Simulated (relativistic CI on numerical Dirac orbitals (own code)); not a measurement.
**One change at a time: Pu⁸³⁺**

Base calculation: Dirac-Coulomb-Breit CI, orbitals from a KLI potential per configuration, model QED, unscaled Slater integrals.

Configuration list (outside the closed core [Ne]): 3s, 3p, 3d, 4s, 4p, 4d, 4f, 5s, 5p, 5d, 5f, 5g, 6s, 6p, 6d. Levels of other configurations are missing.

Variants: (1) P86 correlation estimate; (2) Breit term removed. Shifts of the energy above 3s 2S_1/2, in eV, for the lowest level and the first level of each name with at least 55 % of one term (blank where a level changes its place among those of its configuration and J or its character, or is not in the variant):

| Level | Base | Δ(1) | Δ(2) |
| --- | --- | --- | --- |
| 3s 2S_1/2 | 0.00 | 0.00 | 0.00 |
| 3p 2P°_1/2 | 237.41 | +0.04 | -10.32 |
| 3p 2P°_3/2 | 1439.41 | +0.04 | +1.53 |
| 3d 2D_3/2 | 1690.36 | -0.12 | +4.22 |
| 3d 2D_5/2 | 1943.97 | -0.12 | +9.84 |
| 4s 2S_1/2 | 5912.62 | +0.17 | +9.28 |
| 4p 2P°_1/2 | 6009.53 | +0.22 | +5.26 |
| 4p 2P°_3/2 | 6501.53 | +0.22 | +9.60 |
| 4d 2D_3/2 | 6596.50 | +0.26 | +11.00 |
| 4d 2D_5/2 | 6706.04 | +0.26 | +13.17 |
| 4f 2F°_5/2 | 6752.84 | +0.56 | +14.65 |
| 4f 2F°_7/2 | 6801.34 | +0.56 | +14.93 |
| 5s 2S_1/2 | 8523.07 | +0.50 | +12.25 |
| 5p 2P°_1/2 | 8571.26 | +0.52 | +10.29 |

At this charge energies of transitions that change n are usually good to better than 1 %, and those within a shell (Δn = 0) to a few per cent.

Ionisation energy from one configuration of each of the two ions, the ground ones as tabulated or assumed: base 12841.5 eV; Breit term removed 12856.6 eV. The NIST ASD value (theoretical) is 12840 ± 190 eV.

Timing: 3 timed runs behind this took 0.34 to 0.7 s of wall time each, on one thread (processor not recorded).
